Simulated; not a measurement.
Input (r2SCAN/def2-TZVP):

Input:
```yaml
crystal:
  periodic: [false, false, false]
  atoms:
    - {symbol: Ti, position_ang: [-0.00000000, -0.00000000, -0.37574729]}
    - {symbol: N, position_ang: [0.00000000, 0.00000000, 1.18092005]}
basis:
  gaussian:
    orbitals: def2-TZVP
hamiltonian:
  xc: {name: r2SCAN}
magnetization: {spin_polarized: true, initial_magnetization: 1}
relax: {f_tol: 0.003, max_steps: 100}
```

Output:

```
Functional definition: r2SCAN
integrals: 0.02 GiB planned
568 factors; their error is unknown
mean field: 0.24 GiB planned
mean field evaluation 1: about -24587.0669 eV, gradient 5.9e1 eV
mean field evaluation 2: about -24451.6292 eV, gradient 1.3e2 eV
mean field evaluation 4: about -24593.4171 eV, gradient 5.0e1 eV
mean field evaluation 8: about -24601.0875 eV, gradient 5.8e-1 eV
mean field evaluation 16: about -24601.1087 eV, gradient 1.8e0 eV
mean field evaluation 32: about -24600.6388 eV, gradient 5.1e-3 eV
mean field -24601.13925205 eV, -904.0751922618 hartree, gradient 2.0e-5 eV, S^2 0.763883; 6 other end points of the search recorded, 0 dependent functions left out
the calculation of the forces begins
reference -24601.13927646 eV, -904.0751931590 hartree; 15, 14 occupied and 61, 62 virtual orbitals, 568 factors
relax step   1: F+E_penalty+E_count = -24601.13925205 eV  Δ(F+E_penalty+E_count) = +0.000e0 eV  max|allowed force component| = 6.377e-1 eV/Å  Δτ_max = 0.0000 Å  (175 SCF iters, accepted)
these checks for a lower state are left out or cut short: starts, cluster_reference, orbital_swaps, neighbouring_geometries, increment
integrals: 0.02 GiB planned
568 factors; their error is unknown
mean field: 0.24 GiB planned
mean field evaluation 64: about -24601.1423 eV, gradient 2.6e-5 eV
mean field -24601.14229784 eV, -904.0753041925 hartree, gradient 2.6e-5 eV, S^2 0.764578; 0 other end points of the search recorded, 0 dependent functions left out
the calculation of the forces begins
reference -24601.14232225 eV, -904.0753050895 hartree; 15, 14 occupied and 61, 62 virtual orbitals, 568 factors
relax step   2: F+E_penalty+E_count = -24601.14229784 eV  Δ(F+E_penalty+E_count) = -3.046e-3 eV  max|allowed force component| = 3.069e-1 eV/Å  Δτ_max = 0.0032 Å  (43 SCF iters, accepted)
these checks for a lower state are left out or cut short: starts, cluster_reference, orbital_swaps, neighbouring_geometries, increment
integrals: 0.02 GiB planned
568 factors; their error is unknown
mean field: 0.24 GiB planned
mean field -24601.14324087 eV, -904.0753388483 hartree, gradient 2.0e-5 eV, S^2 0.765275; 0 other end points of the search recorded, 0 dependent functions left out
the calculation of the forces begins
reference -24601.14326528 eV, -904.0753397451 hartree; 15, 14 occupied and 61, 62 virtual orbitals, 568 factors
relax step   3: F+E_penalty+E_count = -24601.14324087 eV  Δ(F+E_penalty+E_count) = -9.430e-4 eV  max|allowed force component| = 6.050e-3 eV/Å  Δτ_max = 0.0030 Å  (45 SCF iters, accepted)
these checks for a lower state are left out or cut short: starts, cluster_reference, orbital_swaps, neighbouring_geometries, increment
integrals: 0.02 GiB planned
568 factors; their error is unknown
mean field: 0.24 GiB planned
mean field -24601.14324125 eV, -904.0753388620 hartree, gradient 2.3e-5 eV, S^2 0.765290; 0 other end points of the search recorded, 0 dependent functions left out
the calculation of the forces begins
reference -24601.14326565 eV, -904.0753397588 hartree; 15, 14 occupied and 61, 62 virtual orbitals, 568 factors
relax step   4: F+E_penalty+E_count = -24601.14324125 eV  Δ(F+E_penalty+E_count) = -3.745e-7 eV  max|allowed force component| = 3.855e-5 eV/Å  Δτ_max = 0.0001 Å  (30 SCF iters, accepted)
integrals: 0.02 GiB planned
568 factors; their error is unknown
mean field: 0.24 GiB planned
mean field evaluation 96: about -24599.8982 eV, gradient 1.5e1 eV
mean field -24601.14324125 eV, -904.0753388620 hartree, gradient 2.3e-5 eV, S^2 0.765290; 7 other end points of the search recorded, 0 dependent functions left out
the calculation of the forces begins
reference -24601.14326565 eV, -904.0753397588 hartree; 15, 14 occupied and 61, 62 virtual orbitals, 568 factors
Total energy: -24601.14326565 eV, -904.0753397588 hartree
Atom 0 at    -0.000000    -0.000000    -0.382067 Å, force    -0.000000     0.000000    -0.000039 eV/Å
Atom 1 at     0.000000     0.000000     1.187240 Å, force     0.000000     0.000000     0.000039 eV/Å
Dipole moment:    -0.000000    -0.000000    -0.925836 e Å
```

The spin state was set by rule; other spins were not relaxed.
